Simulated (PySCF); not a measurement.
C₃H₇FGeO₂.
Atom-mapped SMILES: `[F:1][CH2:2][C@@H:3]1[CH2:4][O:5][GeH2:6][O:7]1` (hydrogens: H8, H9 on C2; H10 on C3; H11, H12 on C4; H13, H14 on Ge6)

Geometry (PBE0-D3(BJ)/def2-SVP, Å), atoms numbered from 1 in this order:
```xyz
14
C3H7FGeO2 angstrom
F     -2.326    0.786    1.239
C     -1.850   -0.120    0.325
C     -0.352   -0.256    0.479
C      0.393    1.076    0.302
O      1.735    0.804   -0.041
Ge     1.778   -0.724   -0.965
O      0.100   -1.161   -0.510
H     -2.342   -1.093    0.483
H     -2.084    0.232   -0.695
H     -0.130   -0.658    1.488
H     -0.101    1.673   -0.493
H      0.368    1.666    1.230
H      2.848   -1.657   -0.383
H      1.858   -0.544   -2.488
```

Method: core-valence-separated Tamm–Dancoff BHandHLYP/aug-pcX-1 (pcseg-1 on H, def2-SVPD on Ge) in PySCF, non-relativistic, gas phase, PBE0-D3(BJ)/def2-SVP geometry.

Computed oxygen K-edge spectrum, Gaussian lines of 0.4 eV full width, highest printed point 100; it ends one width below the last computed root. Absolute energies from this functional tend to lie a few eV below measured edges; no shift was applied.

```csv
photon energy (eV),absorption
531.3,1
531.4,3
531.5,11
531.6,27
531.7,49
531.8,66
531.9,65
532.0,47
532.1,25
532.2,10
532.3,3
532.4,1
532.5,0
532.6,0
532.7,0
532.8,0
532.9,1
533.0,4
533.1,12
533.2,27
533.3,44
533.4,54
533.5,52
533.6,47
533.7,50
533.8,66
533.9,88
534.0,100
534.1,89
534.2,62
```

Q: Where are the maxima, and which lines make them up?

A: 3 maxima:
- 531.8 eV: O5 (oxygen bonded to C and Ge), 531.79 eV, f = 0.019, 52 % of the height at the exact maximum; O7 (oxygen bonded to C and Ge), 531.91 eV, f = 0.018, 48 % of the height at the exact maximum
- 533.4 eV: O7 (oxygen bonded to C and Ge), 533.46 eV, f = 0.015, 55 % of the height at the exact maximum; O5 (oxygen bonded to C and Ge), 533.34 eV, f = 0.012, 38 % of the height at the exact maximum
- 534.0 eV: O5 (oxygen bonded to C and Ge), 534.06 eV, f = 0.025, 46 % of the height at the exact maximum; O7 (oxygen bonded to C and Ge), 534.00 eV, f = 0.021, 41 % of the height at the exact maximum

Further lines of some strength in the range: O5, 533.72 eV, f = 0.005; O7, 533.83 eV, f = 0.009.

Roots within 0.03 eV on the same or equivalent atoms count as one line; shares under 12 % aren't listed.

Vibrational structure and lifetime widths aren't in the curve. The ionisation threshold wasn't computed; near and above it a finite basis only mimics Rydberg series and continuum. The BHandHLYP/aug-pcX-1 (pcseg-1 on H, def2-SVPD on Ge) calculation is non-relativistic and has no spin–orbit coupling, an omission that weighs most on germanium.

One conformer stands for the species.

Timing: the PySCF run behind this (14 atoms in its input) took 34 s on one thread of Arm Neoverse V1, with a peak memory of 0.99 GiB. The host was shared with other jobs, which can slow a run.
